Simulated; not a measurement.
C₆H₁₈InP⁻, that is In(PH3)Et3 with one electron more. Total charge -1; doublet. Geometry r2SCAN-D4/def2-SVP, that of the neutral singlet.

```xyz
26

In    0.625   -0.091    0.363
P    -1.886    0.241   -1.053
H    -1.906    0.223   -2.476
H    -2.673    1.417   -0.903
H    -2.954   -0.682   -0.874
C     0.028    1.231    2.021
C    -1.231    0.775    2.755
H    -0.099    2.251    1.617
H     0.879    1.292    2.723
H    -1.517    1.456    3.580
H    -2.107    0.716    2.082
H    -1.109   -0.229    3.196
C     1.799    0.732   -1.311
C     1.437    2.173   -1.664
H     1.668    0.067   -2.183
H     2.868    0.661   -1.040
H     2.029    2.569   -2.512
H     0.374    2.278   -1.950
H     1.599    2.858   -0.814
C     0.374   -2.274    0.536
C     0.294   -2.989   -0.812
H    -0.528   -2.471    1.142
H     1.222   -2.664    1.127
H     0.162   -4.083   -0.710
H    -0.552   -2.628   -1.426
H     1.205   -2.830   -1.415
```

In the def2 sets In takes a core potential; there is no spin–orbit coupling. At PBE-D4/def2-TZVP, B97M-V/def2-TZVP, PBE0-D4/def2-TZVP the highest occupied level of the charge -1 doublet lies above zero (up to 2.59 eV). By energy differences it is unbound by 0.90 eV (vertical, against the charge 0 singlet, at B97M-V/def2-TZVP) and held by the finite basis.

Q: Estimate the α-spin orbital energies around the gap (eV) with PBE-D4/def2-TZVP, B97M-V/def2-TZVP, PBE0-D4/def2-TZVP.

A: 
```csv
orbital,PBE-D4/def2-TZVP,B97M-V/def2-TZVP,PBE0-D4/def2-TZVP
HOMO−5,-4.27,-4.75,-5.64
HOMO−4,-4.23,-4.75,-5.64
HOMO−3,-3.10,-3.40,-4.35
HOMO−2,-1.39,-1.73,-2.44
HOMO−1,-1.38,-1.72,-2.43
HOMO,2.50,2.59,2.23
LUMO,2.63,2.70,3.28
LUMO+1,2.65,2.70,3.32
LUMO+2,2.78,2.74,3.33
LUMO+3,3.30,3.20,3.93
LUMO+4,3.32,3.20,3.94
LUMO+5,4.14,4.20,4.86
β HOMO,-1.36,-1.70,-2.41
β LUMO,2.73,2.93,3.40
```

Wall-clock times with 26 atoms in the input: PBE-D4/def2-TZVP single point, 48 s; B97M-V/def2-TZVP single point, 2.9 min; PBE0-D4/def2-TZVP single point, 3.9 min. They ran on 4 threads of Arm Neoverse V2. Launch command: `dft run in.yaml --threads 4 --pin off --events-out ev --progress --plain --max-ram 6963MiB`. Each time covers all that its run computed. The hosts were shared, so the times are rough. The program was a development build.
